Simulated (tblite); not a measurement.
C4H9Si2 (doublet state).
Bonds: C1–C2 (triple), C2–Si3, Si3–C4, C4–C5, C5–Si6. Hydrogens: H7 on C1; H8, H9 on Si3; H10 on C4; H11, H12 on C5; H13, H14, H15 on Si6.
Bond orders are those of one Lewis drawing.

Computed with GFN2-xTB (tblite), gas phase: L-BFGS steps from a force-field or distance-geometry start until the largest atomic force falls under 0.01 eV/Å.

Step 53: E = -447.5721 eV
```
atom  x, y, z in Å  |  force x, y, z in eV/Å
C1      2.8171    1.9654   -0.6125   -0.014   0.061  -0.054
C2      2.3660    0.8550   -0.5396   -0.011  -0.114  -0.023
Si3     1.7791   -0.8985   -0.4346   -0.134   0.036   0.068
C4     -0.0112   -0.9024    0.0429   -0.001   0.036   0.109
C5     -0.8956    0.2534    0.2626   -0.016   0.003   0.052
Si6    -2.6651   -0.1287   -0.3920    0.132   0.054  -0.121
H7      3.1920    2.9443   -0.6980    0.007   0.046   0.034
H8      2.5690   -1.5690    0.6154    0.034   0.002   0.013
H9      2.0711   -1.5633   -1.7148   -0.044   0.023  -0.063
H10    -0.4328   -1.8559    0.3485    0.047   0.090   0.017
H11    -0.4815    1.1775   -0.1480    0.045  -0.135  -0.046
H12    -1.0345    0.4367    1.3384    0.010  -0.085  -0.045
H13    -3.5545    1.0046   -0.1304    0.029   0.009  -0.004
H14    -2.6006   -0.4158   -1.8298   -0.019   0.009   0.108
H15    -3.1230   -1.2954    0.3647   -0.064  -0.035  -0.046
```

Step 54: E = -447.5774 eV
```
atom  x, y, z in Å  |  force x, y, z in eV/Å
C1      2.8281    1.9633   -0.6110   -0.035   0.123  -0.081
C2      2.3729    0.8536   -0.5502   -0.011  -0.106  -0.007
Si3     1.7801   -0.8978   -0.4391   -0.138   0.067   0.038
C4     -0.0057   -0.8991    0.0561   -0.017   0.015   0.132
C5     -0.9004    0.2472    0.2759   -0.011   0.015   0.016
Si6    -2.6632   -0.1310   -0.4016    0.118   0.041  -0.095
H7      3.1886    2.9491   -0.6997    0.011  -0.022   0.049
H8      2.5792   -1.5668    0.6029    0.040  -0.016   0.022
H9      2.0556   -1.5603   -1.7254   -0.046   0.025  -0.045
H10    -0.4179   -1.8506    0.3759    0.037   0.033   0.026
H11    -0.4916    1.1702   -0.1399    0.058  -0.080   0.002
H12    -1.0520    0.4267    1.3524    0.034  -0.077  -0.116
H13    -3.5422    1.0103   -0.1400    0.022   0.016  -0.021
H14    -2.5922   -0.4193   -1.8401   -0.013   0.015   0.137
H15    -3.1436   -1.2877    0.3564   -0.051  -0.048  -0.056
```

Step 55: E = -447.5822 eV
```
atom  x, y, z in Å  |  force x, y, z in eV/Å
C1      2.8382    1.9621   -0.6146   -0.073   0.084  -0.087
C2      2.3816    0.8518   -0.5625    0.002  -0.015  -0.005
Si3     1.7752   -0.8945   -0.4488   -0.087   0.065   0.016
C4     -0.0020   -0.8931    0.0734   -0.017  -0.031   0.136
C5     -0.9075    0.2416    0.2929    0.012   0.034  -0.017
Si6    -2.6601   -0.1324   -0.4129    0.071   0.013  -0.035
H7      3.1936    2.9509   -0.7003    0.016  -0.057   0.052
H8      2.5848   -1.5631    0.5857    0.034  -0.028   0.015
H9      2.0407   -1.5541   -1.7413   -0.065   0.036  -0.010
H10    -0.3999   -1.8426    0.4116    0.015  -0.032   0.037
H11    -0.5000    1.1647   -0.1212    0.054  -0.016   0.046
H12    -1.0776    0.4088    1.3691    0.059  -0.047  -0.155
H13    -3.5314    1.0165   -0.1585    0.020   0.018  -0.035
H14    -2.5765   -0.4292   -1.8471   -0.006   0.017   0.115
H15    -3.1633   -1.2794    0.3472   -0.036  -0.042  -0.073
```

Step 56: E = -447.5859 eV
```
atom  x, y, z in Å  |  force x, y, z in eV/Å
C1      2.8401    1.9625   -0.6191   -0.072   0.070  -0.079
C2      2.3895    0.8495   -0.5686   -0.016   0.033  -0.014
Si3     1.7685   -0.8912   -0.4559   -0.002   0.039  -0.004
C4     -0.0001   -0.8901    0.0880    0.002  -0.053   0.109
C5     -0.9128    0.2368    0.3025    0.043   0.020  -0.058
Si6    -2.6567   -0.1323   -0.4205    0.000  -0.006   0.020
H7      3.1963    2.9516   -0.6995    0.016  -0.066   0.047
H8      2.5870   -1.5580    0.5740    0.023  -0.038   0.002
H9      2.0287   -1.5500   -1.7529   -0.084   0.053   0.027
H10    -0.3841   -1.8378    0.4395   -0.025  -0.100   0.061
H11    -0.5037    1.1577   -0.1097    0.057   0.062   0.056
H12    -1.0949    0.3950    1.3757    0.060  -0.005  -0.101
H13    -3.5204    1.0237   -0.1687    0.022   0.010  -0.048
H14    -2.5645   -0.4350   -1.8497   -0.001   0.014   0.061
H15    -3.1771   -1.2744    0.3376   -0.024  -0.032  -0.080
```

Task: Estimate the geometry and energy of step 57. (The exact step hangs on the optimiser's Hessian estimate; all steps are aligned on step 56, rigid shifts and turns removed.)

Result: E = -447.5890 eV, largest force 0.140 eV/Å
```
atom  x, y, z in Å  |  force x, y, z in eV/Å
C1      2.8463    1.9642   -0.6285   -0.095  -0.040  -0.056
C2      2.3951    0.8506   -0.5777   -0.006   0.136  -0.030
Si3     1.7578   -0.8839   -0.4692    0.053  -0.002   0.019
C4     -0.0005   -0.8850    0.1047    0.025  -0.098   0.097
C5     -0.9196    0.2339    0.3177    0.059   0.048  -0.038
Si6    -2.6531   -0.1340   -0.4297   -0.035  -0.010   0.050
H7      3.2141    2.9490   -0.7000    0.016  -0.041   0.035
H8      2.5842   -1.5552    0.5542    0.011  -0.036  -0.018
H9      2.0121   -1.5411   -1.7697   -0.103   0.066   0.042
H10    -0.3687   -1.8306    0.4779   -0.032  -0.106   0.051
H11    -0.5075    1.1607   -0.0790    0.027   0.057   0.070
H12    -1.1208    0.3715    1.3902    0.072   0.035  -0.104
H13    -3.5145    1.0283   -0.1959    0.029  -0.003  -0.054
H14    -2.5407   -0.4513   -1.8522   -0.002   0.015   0.024
H15    -3.1884   -1.2691    0.3301   -0.018  -0.022  -0.087
```

The energy changes by -0.0031 eV. The first-order estimate −F·Δx gives -0.0044 eV and the mean of the old and new forces, exact on a quadratic surface, -0.0031 eV. The step makes an angle of 82° with the force vector and moves no atom by more than 0.042 Å.

What follows is the cost of the whole relaxation. The run took 0.78 s on one thread of an Arm Neoverse V1, on a shared host.
